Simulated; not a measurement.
All-electron atom: Hg9+ in [Kr] 4d10 4f14 5s1 5p6 5d4 (not the ground configuration).

Calculated with a radial shooting solver on a logarithmic mesh with Libxc functionals: scalar-relativistic Kohn-Sham, r2SCAN, spin-polarised, spherical densities, finite nucleus; open shells are filled with parallel spins first (spin-orbit coupling, left out, can overturn this in heavy ions); meta-GGA in the generalised Kohn-Sham scheme; Fermi nuclear charge, rms radius 5.4648 fm.

Energy parts (eV):
part                       energy
total                  -533170.40
kinetic                 598255.85
electron-nucleus      -1316948.52
Hartree                 195463.69
exchange-correlation     -9941.43

Orbitals (lengths in bohr, moments of r in powers of bohr; r(90%) holds 90 % of the orbital's charge):
orbital  occ.  eigenvalue (eV)      <r>  r(90%)       <r^4>
1s up       1        -83399.25  0.01659  0.0304   3.999e-07
1s down     1        -83399.05  0.01659  0.0304   3.999e-07
2s up       1        -14941.16  0.06992   0.109  0.00005827
2s down     1        -14940.24  0.06992   0.109  0.00005827
2p up       3        -12905.98  0.06328   0.103  0.00004766
2p down     3        -12905.21  0.06328   0.103  0.00004766
3s up       1        -3676.258   0.1805   0.265    0.002095
3s down     1        -3676.005   0.1805   0.265    0.002094
3p up       3        -3085.665   0.1820   0.272    0.002317
3p down     3        -3085.336   0.1820   0.272    0.002316
3d up       5        -2462.676   0.1650   0.256    0.001784
3d down     5        -2462.028   0.1650   0.256    0.001784
4s up       1        -936.5667   0.3989   0.571     0.04642
4s down     1        -935.5656   0.3990   0.571     0.04638
4p up       3        -741.9194   0.4247   0.615     0.06199
4p down     3        -740.9894   0.4246   0.615     0.06172
4d up       5        -509.6892   0.4480   0.667     0.08472
4d down     5        -508.5403   0.4474   0.665     0.08373
4f up       7        -252.4346   0.4780   0.762      0.1468
4f down     7        -250.9062   0.4748   0.754      0.1405
5s up       1        -271.3774   0.8783    1.24       1.040
5s down     0        -264.7129   0.8739    1.24       1.024
5p up       3        -215.6623   0.9787    1.39       1.627
5p down     3        -208.5587   0.9757    1.39       1.618
5d up       4        -147.6159    1.159    1.67       3.330
5d down     0        -140.4708    1.161    1.68       3.407

The highest occupied level is 5d up at -147.62 eV. The configuration is held as typed, so some empty levels lie below it. Spin moment in Bohr magnetons: 5. The electron density at the nucleus is 2.498e+06 e/bohr^3 (large components only). The density falls to 0.001 e/bohr^3 at r = 2.47 bohr.

Timing: the run behind this took 0.24 s on one thread (processor not recorded).
